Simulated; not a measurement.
Bi V, configuration [Xe] 4f14 5d10 6s1 (the NIST ground configuration).

All-electron calculation, Dirac Kohn-Sham, B86b exchange with PBE correlation, spin-unpolarised, spherical densities, point nucleus. Program: a radial shooting solver on a logarithmic mesh with Libxc functionals.

Energy parts (hartree):
part                       energy
total                 -21579.5390
kinetic                25246.0922
electron-nucleus      -54602.9164
Hartree                 8176.2216
exchange-correlation    -398.9364

Orbitals (lengths in bohr, moments of r in powers of bohr; <r^-3> diverges for s and p1/2):
orbital  occ.  eigenvalue (hartree)   <1/r>      <r>  <r^-3>      <r^2>
1s1/2       2             -3328.437   103.4  0.01578       -  0.0003459
2s1/2       2             -598.7145   25.62  0.06575       -   0.005184
2p1/2       2             -575.1974   25.54  0.05388       -   0.003643
2p3/2       4             -489.9169   20.24  0.06293   24420   0.004823
3s1/2       2             -145.6537   9.386   0.1710       -    0.03358
3p1/2       2             -135.0489   9.291   0.1615       -    0.03049
3p3/2       4             -115.9535   7.903   0.1780    5795    0.03680
3d3/2       4             -98.62145   7.803   0.1545    1019    0.02802
3d5/2       6             -94.57476   7.497   0.1595   826.9    0.02972
4s1/2       2             -34.60071   3.990   0.3768       -     0.1604
4p1/2       2             -29.99194   3.878   0.3777       -     0.1625
4p3/2       4             -25.28644   3.399   0.4124    1435     0.1933
4d3/2       4             -17.80379   3.204   0.4160   229.8     0.1999
4d5/2       6             -16.92575   3.097   0.4271   182.1     0.2104
5s1/2       2              -7.28934   1.670   0.8312       -     0.7739
4f5/2       6              -7.21748   2.767   0.4379   40.66     0.2290
4f7/2       8              -7.01564   2.726   0.4441   38.48     0.2354
5p1/2       2              -5.69235   1.549   0.8844       -     0.8810
5p3/2       4              -4.78446   1.374   0.9725   273.3      1.065
5d3/2       4              -2.54648   1.107    1.184   30.60      1.608
5d5/2       6              -2.43226   1.069    1.221   23.76      1.711
6s1/2       1              -1.87122  0.6638    1.952       -      4.244
6p1/2       0              -1.47559  0.5807    2.209       -      5.446
6p3/2       0              -1.34110  0.5289    2.403   41.22      6.431

The highest occupied level is 6s1/2 at -50.918 eV. For comparison, the ionisation energy in NIST's Atomic Spectra Database is 54.86 eV (measured). In exact Kohn-Sham theory the highest level is minus the ionisation energy, but local and semilocal functionals leave it too shallow, through self-interaction and a potential that decays too fast; potentials with the right tail come closer. The density falls to 0.001 e/bohr^3 at r = 3.20 bohr. Summed over all electrons, <r^2> = 35.85 bohr^2, which gives a Langevin (diamagnetic) susceptibility term of -28.4 x 10^-6 cm^3/mol.

Beside tabulated values, note that spin-unpolarised runs miss the spin-polarisation part of the exchange energy of open shells.

Cost: the calculation behind this took 0.17 s (wall time) on one thread (processor not recorded).
